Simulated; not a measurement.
All numbers were calculated with an electronic-structure code.

CH$_{5}$AsO$_{2}$, SMILES `OC[AsH]O` at its PBE0-D4/def2-TZVP geometry, where that method's forces vanish. Charge 0, multiplicity 1.

```tsv
atom	x (Å)	y (Å)	z (Å)
O1	0.716	-1.193	-0.651
C2	-0.561	-0.627	-0.657
As3	-0.562	1.194	0.123
O4	0.674	0.731	1.372
H5	1.117	-0.974	0.201
H6	-1.282	-1.224	-0.082
H7	-0.915	-0.565	-1.689
H8	0.481	1.717	-0.862
H9	0.332	0.941	2.244
```

For each bond, give half the difference of the two atoms' forces along it (eV/Å; positive pushes the atoms apart) under PBE-D4, r2SCAN-D4, B3LYP-D4, ωB97M-V in def2-TZVPP. (Best estimate.)

The calculation gave: 
| bond | length (Å) | PBE-D4 | r2SCAN-D4 | B3LYP-D4 | ωB97M-V |
| --- | --- | --- | --- | --- | --- |
| O1–C2 | 1.396 | 0.27 | 0.27 | 0.31 | 0.35 |
| O1–H5 | 0.967 | 0.41 | -0.01 | -0.06 | -0.13 |
| C2–As3 | 1.981 | 0.22 | 0.10 | 0.21 | -0.13 |
| C2–H6 | 1.099 | 0.09 | -0.06 | -0.14 | -0.13 |
| C2–H7 | 1.093 | 0.07 | -0.07 | -0.17 | -0.11 |
| As3–O4 | 1.817 | 0.57 | 0.18 | 0.34 | 0.04 |
| As3–H8 | 1.526 | 0.27 | 0.01 | 0.02 | -0.13 |
| O4–H9 | 0.960 | 0.39 | 0.04 | -0.05 | -0.06 |

B3LYP here is the variant with VWN-RPA as its local correlation; programs differ in this.

Wall times of runs on this molecule (9 atoms): PBE-D4/def2-TZVPP single point, 1.2 s; r2SCAN-D4/def2-TZVPP single point, 1.8 s; wB97M-V/def2-TZVPP single point, 4.5 s; PBE0-D4/def2-TZVP vibrational analysis, 54 s. They ran on 4 threads of Intel Xeon 6975P-C. The hosts were shared with other jobs. The program was a development build.
